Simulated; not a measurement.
Ar+, configuration [Ne] 3s2 3p5. All-electron calculation, Dirac Kohn-Sham, Wu-Cohen GGA, spin-unpolarised, spherical densities, point nucleus; open shells fill j = l - 1/2 first. Program: a radial shooting solver on a logarithmic mesh with Libxc functionals.

Normalised radial functions P(r) = r R(r) (large component), r in bohr:

```
   r/bohr * 2p3/2, o 3s1/2 (the largest magnitude, 1.53, reaches the edge; | marks zero, & curves that meet)
 0.006479                             *o
 0.009287                             * o
  0.01331                             |* o
  0.01908                             |* o
  0.02735                             | * o
   0.0392                             |   *o
  0.05618                             |   o *
  0.08053                             |  o      *
   0.1154                             o               *
   0.1641                         o   |                     *
   0.2352                     o       |                          *
   0.3372                     o       |                          *
   0.4833                           o |                    *
   0.6927                             |       o   *
   0.9929                             |   *           o
    1.423                             |*             o
     2.04                             *        o
    2.924                             *  o
    4.191                             *o
```

2p3/2: eigenvalue -243.01 eV, 0 radial nodes, <r> = 0.377 bohr, 90 % of the charge inside 0.625 bohr. 3s1/2: eigenvalue -36.620 eV, 2 radial nodes at r = 0.113, 0.515 bohr, <r> = 1.37 bohr, 90 % of the charge inside 2.06 bohr.

The run behind this took 0.06 s of wall time on one thread (processor not recorded).
